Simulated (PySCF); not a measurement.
All values below come from TPSSh-D3(BJ)/def2-TZVP // r2SCAN-D4/def2-SVP run with PySCF. Isolated molecules, 0 K electronic values unless said otherwise. One relaxed conformer stands for a flexible species; it need not be the lowest. 

Reference species: [Hf(CH3)2(H)2] (neutral, multiplicity 1).

- LUMO = -1.61 eV
- coordination number = 4

Changed species: [Hf(CH3)3(H)] (1 of 4 CH3 replaced by H; the reference has 2 of 4 CH3 replaced by H).

Task: What does the change do to the LUMO and coordination number?

Result: the LUMO rises by 0.48 eV, to -1.13 eV; the coordination number is nearly the same.
